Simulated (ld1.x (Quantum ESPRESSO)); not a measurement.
## Which change was made? (At, TM)

```
Element                 : At (Z = 85)
Generator               : ld1.x (Quantum ESPRESSO) 7.5
Type                    : norm-conserving Troullier–Martins (Kleinman–Bylander form)
Functional              : PBE
Relativity              : scalar-relativistic
Frozen core             : [Xe] 4f14 5d10
Valence charge          : 7
Reference configuration : 6s2 6p5
Partial waves           : 6s (bound): rc 1.70 bohr; 6d channel at 0.25 Ry: rc 1.30 bohr; 6p (bound): rc 1.60 bohr
Local potential         : the p channel
Core correction         : Bessel-smoothed model core inside 0.85 bohr
```

Cutoffs, loose and tight: the cutoffs (Ry, on a coarse ladder) from which the occupation-weighted sum of valence levels, in a spherical-Bessel basis at the reference potential, stays within 10 and 1 mRy of its value at 400 Ry. They do not see the model core or the augmentation charge, which bear on the density cutoff. Test errors are all-electron minus pseudo excitation energies from the reference, over the configurations 6s2 6p4; 6s2 6p3; 6s2 6p2; 6s1 6p5; 6s2 6p4.5; 6s1 6p6; 6s2 6p1; variants that change the core or the reference have their own tests. The largest error is taken over the tests solved by every variant that gives reliable tests at all, those not shown here included: 6s1 6p5; 6s1 6p6; 6s2 6p2; 6s2 6p3; 6s2 6p4; 6s2 6p4.5.

The base gives: outcome: generated; cutoff, loose: 70 Ry; cutoff, tight: 160 Ry; bound ghosts: s, d; largest test error (meV): -68.

Question: After one change the result is: outcome: generated; cutoff, loose: 80 Ry; cutoff, tight: 160 Ry; bound ghosts: p, d; largest test error (meV): -131. Which change was it?
A. local potential the s channel
B. core correction none
C. non-relativistic

Answer: A. The others give: core correction none → outcome: generated; cutoff, loose: 70 Ry; cutoff, tight: 160 Ry; bound ghosts: s, d; largest test error (meV): +84 | non-relativistic → outcome: generated; cutoff, loose: 100 Ry; cutoff, tight: 160 Ry; bound ghosts: s; largest test error (meV): +70.

Cost: 4 timed runs behind this took 0.98 to 1.9 s of wall time each, on one thread (processor not recorded).
